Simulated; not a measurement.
Q: Coulomb parameter of the 6d shell of neutral roentgenium in the model configuration [Rn] 5f14 6d8 7s1 7p2, as a second difference U = [E(n + 0.25) + E(n - 0.25) - 2 E(n)] / (0.25)^2 with all orbitals relaxed. "Bare": the charge of the atom changes with n. "Screened": the 7p shell takes up the change at fixed total charge, which measures U(6d,6d) + U(7p,7p) - 2 U(6d,7p). Calculated with a radial shooting solver on a logarithmic mesh with Libxc functionals: scalar-relativistic Kohn-Sham, PBE, spin-unpolarised, spherical densities, point nucleus. Estimate both.

A: U(bare) = 8.833 eV, U(screened by 7p) = 2.016 eV, against the Slater integral F0(6d,6d) = 14.249 eV with frozen orbitals. The step up makes a negative ion, whose loosely bound charge lowers the bare value.

Cost: 5 timed runs behind this needed 0.29 to 0.3 s of wall time each (median 0.29 s), on one thread (processor not recorded).
